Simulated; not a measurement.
C$_{3}$H$_{8}$OSi (`CC[SiH]1CO1`). Charge 0, multiplicity 1.

Z-matrix (Å, degrees):
```
C
C 1 1.529
H 1 1.092 2 111.3
H 1 1.092 2 111.2 3 -120.0
H 1 1.093 2 111.6 3 120.1
Si 2 1.858 1 112.9 3 -61.2
H 2 1.094 1 110.8 3 59.8
H 2 1.096 1 110.4 3 177.6
O 6 1.664 2 117.9 1 77.7
C 6 1.806 2 124.4 1 136.6
H 6 1.484 2 113.0 1 -60.9
H 10 1.088 6 122.3 2 161.0
H 10 1.089 6 122.0 2 -0.2
```

**Question.** List the harmonic frequencies (cm⁻¹, unscaled) at PBE0-D4/def2-TZVP. (Best estimate.)

**Answer.** Computed: 54, 145, 175, 265, 308, 570, 649, 689, 736, 755, 783, 850, 969, 986, 1037, 1050, 1115, 1134, 1257, 1264, 1408, 1436, 1465, 1494, 1500, 2229, 3044, 3047, 3091, 3093, 3117, 3125, 3170.

**Question.** Is this a minimum?

**Answer.** Yes, all 33 modes are real.

**Question.** Give the ideal-gas thermochemistry at 298.15 K and 1 bar (rigid rotor, harmonic oscillator; point group C1, symmetry number 1).

**Answer.** Zero-point energy 275.2 kJ/mol; H(298) − E = 295.6 kJ/mol; entropy 339.3 J/(mol·K), of which translation 164.7, rotation 109.8, vibration 64.8; G(298) − E = 194.4 kJ/mol. Modes under 100 cm⁻¹ are hindered rotations or soft bends, so the harmonic entropy is rough.

Wall-clock times of runs on this molecule (13 atoms): PBE0-D4/def2-TZVP relaxation, 35 s; PBE0-D4/def2-TZVP vibrational analysis, 3.1 min. They ran on 4 threads of Arm Neoverse V1. The hosts were shared, so the times are rough. The program was a development build.
